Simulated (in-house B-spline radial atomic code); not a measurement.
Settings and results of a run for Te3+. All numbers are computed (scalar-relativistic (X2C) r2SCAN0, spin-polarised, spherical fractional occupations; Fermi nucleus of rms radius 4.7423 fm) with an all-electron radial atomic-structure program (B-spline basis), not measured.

In the input, 3d5,1 would mean five up and one down electron.

Command:
```bash
python run_scf.py task.json out
```
Settings (nuclear radius in fm, mass in u):
```
Z                52
configuration    1s2 2s2 2p6 3s2 3p6 3d10 4s2 4p6 4d10 5s2 5p1,0
hamiltonian      x2c
method           r2scan0
spin_polarised   True
nucleus          fermi
rms_radius       4.7423
atomic_mass      129.90622
speed_of_light   137.035999084
```

Output (hartree, bohr):
```
 radial grid: 73 intervals, B-splines of order 8, outer radius 39.1892 bohr

 iter        energy (Eh)    residual
    1       -6791.700111    1.10e-01
    2       -6791.710254    1.59e-03
    3       -6791.710274    9.35e-04
    4       -6791.710278    5.09e-04
    5       -6791.710280    6.30e-05
    6       -6791.710280    7.68e-06
    7       -6791.710280    3.03e-06
    8       -6791.710280    9.55e-07
    9       -6791.710280    1.91e-07

 total energy                     -6791.71028
 kinetic                            7183.3944
 electron-nucleus                 -16445.5748
 Hartree                            2647.1525
 exact exchange                      -43.4603
 exchange-correlation               -133.2220

 orbital      occ     eigenvalue          <r>       <r^2>       <1/r>       r_max
 1s up      1.000     -1166.4671    0.0272137  0.00101364     58.2818     0.01722
 1s down    1.000     -1166.4647    0.0272136  0.00101363     58.2818     0.01722
 2s up      1.000      -181.2108     0.119251    0.016839     13.2695      0.1012
 2s down    1.000      -181.2103     0.119251   0.0168388     13.2695      0.1012
 2p up      3.000      -162.7600     0.104486   0.0133456     12.2466     0.08093
 2p down    3.000      -162.7583     0.104487   0.0133457     12.2465     0.08093
 3s up      1.000       -37.5571     0.320953    0.117902     4.68076      0.2923
 3s down    1.000       -37.5555     0.320952    0.117899     4.68066      0.2923
 3p up      3.000       -31.4771     0.319266    0.118342     4.35737      0.2859
 3p down    3.000       -31.4748      0.31927    0.118344     4.35723       0.286
 3d up      5.000       -22.2471     0.296537    0.104124     4.09035      0.2382
 3d down    5.000       -22.2455     0.296529    0.104117      4.0904      0.2382
 4s up      1.000        -7.5613     0.765673    0.662145      1.8377      0.7018
 4s down    1.000        -7.5564     0.765904    0.662475     1.83683       0.702
 4p up      3.000        -5.6436     0.821243     0.76848     1.66269      0.7384
 4p down    3.000        -5.6388     0.821373    0.768496     1.66194      0.7387
 4d up      5.000        -2.8078      0.96474     1.08986     1.37255      0.8104
 4d down    5.000        -2.8020     0.961571     1.08092      1.3755      0.8104
 5s up      1.000        -1.6535      1.93979     4.21104    0.671074       1.744
 5s down    1.000        -1.5923      1.92537     4.15268    0.678551       1.733
 5p up      1.000        -1.1719      2.24116     5.63149    0.570647       1.999
```

Time taken, with all properties: 0.5 s on 1 thread of Intel(R) Xeon(R) Platinum 8259CL CPU @ 2.50GHz (shared host).

Caution: exact exchange at fractional occupations of open shells leaves self-interaction of up to several eV.

One-electron X2C: radii and densities carry no picture-change correction, so inner-shell <1/r> comes out high (for 1s by about 2 % at Z = 33, 5 % at 54, 10 % at 75, 30 % at 118) and <r> low.
